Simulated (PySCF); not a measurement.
BeF2, singlet, at a GFN2-xTB geometry (such geometries of metal compounds can be far from the true shape).

Here is a job for PySCF.
```python
from pyscf import gto, scf, dft

mol = gto.M(
    atom='''
Be    0.000000    0.000000    0.000000
F    -0.000000   -0.000000   -1.369539
F     0.000000    0.000000    1.369539
''',
    basis='def2-tzvp',
    charge=0,
    spin=0,
    verbose=4,
)

mf = dft.RKS(mol)
mf.xc = 'pbe0'
mf.disp = 'd4'
mf.kernel()
mf.analyze()
```

**Question.** What does this run give for the HOMO energy, number of basis functions, dipole moment, nuclear repulsion energy, HOMO-LUMO gap?

**Answer.** 
| Item | Result |
|---|---|
| HOMO energy | -11.76 eV |
| number of basis functions | 81 |
| dipole moment | 0.00 D |
| nuclear repulsion energy | 43.4690 Eh |
| HOMO-LUMO gap | 11.11 eV |
